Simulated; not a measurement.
Values are calculated unless marked as measured or tabulated.
Problem. The mean radii <r> (bohr) of the occupied orbitals of an atom or ion are listed with their occupations. Level of theory: scalar-relativistic Kohn-Sham, PBEsol, spin-polarised, spherical densities, point nucleus (a radial shooting solver on a logarithmic mesh with Libxc functionals).

| orbital | occ. | <r> |
|---|---|---|
| 1s up | 1 | 0.01157 |
| 1s down | 1 | 0.01157 |
| 2s up | 1 | 0.04857 |
| 2s down | 1 | 0.04857 |
| 2p up | 3 | 0.04692 |
| 2p down | 3 | 0.04692 |
| 3s up | 1 | 0.1259 |
| 3s down | 1 | 0.1258 |
| 3p up | 3 | 0.1329 |
| 3p down | 3 | 0.1329 |
| 3d up | 5 | 0.1216 |
| 3d down | 5 | 0.1216 |
| 4s up | 1 | 0.2698 |
| 4s down | 1 | 0.2698 |
| 4p up | 3 | 0.2960 |
| 4p down | 3 | 0.2960 |
| 4d up | 5 | 0.3057 |
| 4d down | 5 | 0.3057 |
| 4f up | 7 | 0.2945 |
| 4f down | 7 | 0.2944 |
| 5s up | 1 | 0.5440 |
| 5s down | 1 | 0.5433 |
| 5p up | 3 | 0.6192 |
| 5p down | 3 | 0.6184 |
| 5d up | 5 | 0.7087 |
| 5d down | 5 | 0.7082 |
| 6s up | 1 | 1.147 |
| 6s down | 1 | 1.153 |
| 6p up | 3 | 1.404 |
| 6p down | 3 | 1.414 |
| 5f up | 7 | 0.9265 |
| 5f down | 3 | 0.9331 |
| 7s up | 1 | 2.571 |
| 7s down | 1 | 2.566 |
| 7p up | 1 | 3.192 |

Name the element and its charge. Open shells, if any, are filled with parallel spins first.

Solution. Z = 102, nobelium, charge +3: No3+ in [Rn] 5f10 7s2 7p1. The 1s radius gives Z: for a bare nucleus <r> = (2 gamma + 1)/(2Z) with gamma = sqrt(1 - (Z/c)^2), 0.01145 bohr for Z = 102, and screening makes it slightly larger (0.01157 here). The occupations add up to 99, and the charge is Z minus that.

The calculation behind this needed 0.43 s of wall time on one thread (processor not recorded).
